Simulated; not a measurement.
The same ligand exchange along the group F, Cl, Br.

Program: an electronic-structure code. Geometries: PBE0-D4/def2-TZVP. ΔE: electronic, gas phase. CCSD(T)/CBS adds triple-zeta CCSD(T) − MP2 to the extrapolated MP2 energy (def2 sets, frozen cores). This one scheme is used for every species. DFT in def2-TZVPP. For Br outer-core shells are correlated without core-valence functions, which leaves a few kJ/mol of doubt a bond. Scalar relativity is left out up to krypton. Each species was taken in one conformer, which may not be the lowest.

| reaction | CCSD(T)/CBS(def2) (kJ/mol) |
| --- | --- |
| `NB(F)S` + CH₃OH → `COB(N)S` + H–F | ? |
| `NB(S)Cl` + CH₃OH → `COB(N)S` + HCl | -28 |
| `NB(S)Br` + CH₃OH → `COB(N)S` + HBr | -30 |

Q: Fill in the missing values. (An estimate is asked.)

A: The calculation gave: `NB(F)S` + CH₃OH → `COB(N)S` + H–F: +15.5 kJ/mol.

Largest T1 diagnostic: 0.012, for `COB(N)S`.

Wall-clock times of runs on species here: PBE0-D4/def2-TZVP vibrational analysis (6 runs), 1.2 s to 2.3 min each. They ran on 2 to 4 threads of AMD EPYC 7R13 or Arm Neoverse V1 (where recorded). Some shared hosts; development build.
